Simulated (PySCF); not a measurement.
Isomers of C6H12F2Si, mass 150.068 u with the commonest isotopes. Method used: PBE0/pcSseg-1 in PySCF (dipole) on a GFN2-xTB geometry, gas phase. One conformer each, none proved a minimum here; rigid rotors.

Question: Order these by rotational constant B, smallest first.
A. `[CH3:1][CH:2]([CH3:3])[C@H:4]([SiH3:5])/[C:6]([F:7])=[CH:8]/[F:9]` with C1–C2–C4–Si5 -60°, C2–C4–C6–F7 59°
B. `[CH3:1][CH2:2][CH2:3][Si@@H:4]([F:5])[CH2:6]/[CH:7]=[CH:8]/[F:9]` with C1–C2–C3–Si4 66°, C2–C3–Si4–F5 49°, C3–Si4–C6–C7 63°, Si4–C6–C7–C8 -110°
C. `[CH2:1]=[C:2]([CH3:3])[C@@H:4]([CH3:5])[CH2:6][SiH:7]([F:8])[F:9]` with C1–C2–C4–C5 126°, C2–C4–C6–Si7 54°, C4–C6–Si7–F8 58°

Answer: B (618.2 MHz), C (811.2 MHz), A (925.6 MHz).

Question: Order these by out-of-plane moment Σ m c² = (Ia + Ib − Ic)/2, largest first.
A. `[CH3:1][CH:2]([CH3:3])[C@H:4]([SiH3:5])/[C:6]([F:7])=[CH:8]/[F:9]` with C1–C2–C4–Si5 -60°, C2–C4–C6–F7 59°
B. `[CH2:1]=[C:2]([CH3:3])[C@@H:4]([CH3:5])[CH2:6][SiH:7]([F:8])[F:9]` with C1–C2–C4–C5 126°, C2–C4–C6–Si7 54°, C4–C6–Si7–F8 58°
C. `[CH3:1][CH2:2][CH2:3][Si@@H:4]([F:5])[CH2:6]/[CH:7]=[CH:8]/[F:9]` with C1–C2–C3–Si4 66°, C2–C3–Si4–F5 49°, C3–Si4–C6–C7 63°, Si4–C6–C7–C8 -110°

Answer: B (96.57 u·Å²), A (60.93 u·Å²), C (41.88 u·Å²).

Question: Order these by dipole moment, largest first.
A. `[CH3:1][CH2:2][CH2:3][Si@@H:4]([F:5])[CH2:6]/[CH:7]=[CH:8]/[F:9]` with C1–C2–C3–Si4 66°, C2–C3–Si4–F5 49°, C3–Si4–C6–C7 63°, Si4–C6–C7–C8 -110°
B. `[CH3:1][CH:2]([CH3:3])[C@H:4]([SiH3:5])/[C:6]([F:7])=[CH:8]/[F:9]` with C1–C2–C4–Si5 -60°, C2–C4–C6–F7 59°
C. `[CH2:1]=[C:2]([CH3:3])[C@@H:4]([CH3:5])[CH2:6][SiH:7]([F:8])[F:9]` with C1–C2–C4–C5 126°, C2–C4–C6–Si7 54°, C4–C6–Si7–F8 58°

Answer: C (3.02 D), B (2.80 D), A (0.76 D).

| SMILES | point group | Ia (u·Å²) | Ib (u·Å²) | Ic (u·Å²) | κ | μa (D) | μb (D) | μc (D) |
| --- | --- | --- | --- | --- | --- | --- | --- | --- |
| C=C(C)[C@@H](C)C[SiH](F)F | C1 | 250.40 | 623.03 | 680.29 | -0.89 | 2.80 | 0.65 | 0.90 |
| CC(C)[C@H]([SiH3])/C(F)=C/F | C1 | 295.53 | 546.02 | 719.70 | -0.56 | 2.19 | 0.47 | 1.68 |
| CCC[Si@@H](F)C/C=C/F | C1 | 263.60 | 817.49 | 997.32 | -0.84 | 0.36 | 0.51 | 0.42 |

Run times: 3 timed runs behind this (PBE0/pcSseg-1 NMR shielding; inputs of 21 atoms) took 44 to 63 s of wall time each, on one thread of Arm Neoverse V1 or Arm Neoverse V2. The hosts were shared with other jobs, which can slow a run.
